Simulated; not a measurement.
Reactions of C₃H₇AlSi (`[AlH2][CH]=C1C[SiH2]1`).

Program: an electronic-structure code. Geometries: PBE0-D4/def2-TZVP. ΔE: electronic, gas phase. CBS: MP2 limit from def2 TZ/QZ plus the TZ coupled-cluster correction, frozen cores. Double bonds are as drawn, so ΔE can hold a change between cis and trans. Functionals use def2-TZVPP. B3LYP here is the variant with VWN-RPA as its local correlation; programs differ in this. Each species was taken in one conformer, which may not be the lowest. Close contacts that the SMILES don't draw, and that count in the energies: Al···F 2.08 Å in `C=C(F)[SiH2][O][AlH2]`.

```json
{"reaction": "`[AlH2]/[CH]=C1/C[SiH2]1` + `CC1=C(F)C1` → `CC1=[C]([AlH2])C1` + `F/C=C1/C[SiH2]1`", "CCSD(T)/CBS(def2) (kcal/mol)": "?"}
{"reaction": "`[AlH2]/[CH]=C1/C[SiH2]1` + `CC(C)CF` → `CC(C)[CH2][AlH2]` + `F/C=C1/C[SiH2]1`", "CCSD(T)/CBS(def2) (kcal/mol)": "4.4"}
{"reaction": "`[AlH2]/[CH]=C1/C[SiH2]1` + `N[Si]1(Cl)CO1` → `[AlH2][NH][Si]1(Cl)CO1` + `C=C1C[SiH2]1`", "CCSD(T)/CBS(def2) (kcal/mol)": "?"}
{"reaction": "`[AlH2]/[CH]=C1/C[SiH2]1` + `C=C(F)[SiH2]O` → `C=C(F)[SiH2][O][AlH2]` + `C=C1C[SiH2]1`", "CCSD(T)/CBS(def2) (kcal/mol)": "-41.3"}
{"reaction": "`[AlH2]/[CH]=C1/C[SiH2]1` + `NCS` → `NC[S][AlH2]` + `C=C1C[SiH2]1`", "CCSD(T)/CBS(def2) (kcal/mol)": "-24.8"}
{"reaction": "`[AlH2]/[CH]=C1/C[SiH2]1` + `CCCS` → `CCC[S][AlH2]` + `C=C1C[SiH2]1`", "CCSD(T)/CBS(def2) (kcal/mol)": "-24.7"}
{"reaction": "`[AlH2]/[CH]=C1/C[SiH2]1` + `C1N[SiH2]1` → `[AlH2][N]1C[SiH2]1` + `C=C1C[SiH2]1`", "CCSD(T)/CBS(def2) (kcal/mol)": "-24.7"}
```

Question: Fill in the missing values. (Estimate.)

Answer: The calculation gave: `[AlH2]/[CH]=C1/C[SiH2]1` + `CC1=C(F)C1` → `CC1=[C]([AlH2])C1` + `F/C=C1/C[SiH2]1`: -14.3 kcal/mol; `[AlH2]/[CH]=C1/C[SiH2]1` + `N[Si]1(Cl)CO1` → `[AlH2][NH][Si]1(Cl)CO1` + `C=C1C[SiH2]1`: -22.4 kcal/mol.

Largest T1 diagnostic: 0.013, for `F/C=C1/C[SiH2]1`.

Wall times of runs on species here (8 to 16 atoms): PBE0-D4/def2-TZVPP single point (17 runs), 1.8 to 12 s each; PBE0-D4/def2-TZVP relaxation (17 runs), 13 s to 2.6 min each; CCSD(T)/def2-TZVPP single point (17 runs), 24 s to 27 min each; PBE0-D4/def2-TZVP vibrational analysis (8 runs), 53 s to 8.3 min each. They ran on 2 to 4 threads of various Arm Neoverse and Intel Xeon processors (where recorded). Some hosts were shared with other jobs. The program was a development build.
